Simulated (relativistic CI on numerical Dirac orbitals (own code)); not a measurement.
**Sensitivity of the levels of Fr54+ to α and to the nuclear radius**

Computed by Dirac-Coulomb-Breit CI, orbitals from a KLI potential per configuration, derivatives by finite differences, unscaled Slater integrals, QED left out (own radial code, finite nucleus).

Configuration list (outside the closed core [Ar] 3d10): 4s²4p³, 4s4p⁴, 4s²4p²4d, 4p⁵, 4s²4p4d², 4s²4p²4f, 4s4p³4d, 4s²4p4f². Levels of other configurations are missing.

With x = (α/α₀)² − 1 an excitation energy changes as ω = ω₀ + qx; K = 2q/ω₀ is the relative enhancement. Terms are leading LS components, so labels can repeat. The field-shift factor is F = δν/δ⟨r²⟩ for the transition from the lowest level.

Lowest level 4s²4p³ ²P°3/2.

| Level | ω₀ (cm⁻¹) | q (cm⁻¹) | F (GHz/fm²) |
| --- | --- | --- | --- |
| 4s²4p²4d ²D3/2 | 1652333 | 91930 | 35 |
| 4s²4p³ ⁴S°3/2 | 1772485 | 2.443e+06 | -834 |
| 4s²4p³ ²D°5/2 | 1828429 | 2.44e+06 | -836 |
| 4s²4p³ ²P°1/2 | 1900129 | 2.444e+06 | -834 |
| 4s²4p²4d ²D5/2 | 2111868 | 521100 | -8.13 |
| 4s4p⁴ ⁴P5/2 | 2894778 | 2.684e+06 | -8110 |
| 4s4p⁴ ²S1/2 | 3059632 | 2.707e+06 | -7980 |
| 4s4p⁴ ²P3/2 | 3077818 | 2.688e+06 | -7570 |
| 4s²4p²4d ⁴F5/2 | 3417883 | 2.529e+06 | -780 |
| 4s²4p²4d ⁴D1/2 | 3426042 | 2.534e+06 | -797 |
| 4s²4p²4d ⁴F3/2 | 3427289 | 2.539e+06 | -911 |
| 4s²4p²4d ²G7/2 | 3476829 | 2.53e+06 | -766 |
| 4s²4p²4d ²D5/2 | 3641841 | 2.539e+06 | -890 |

At this charge energies of transitions that change n are usually good to better than 1 %, and those within a shell (Δn = 0) to a few per cent.

(1) Which transition from the lowest level has the largest |K|?

Answers

(1) 4s²4p³ ⁴S°3/2 at 1772485 cm⁻¹, K = 2.76.
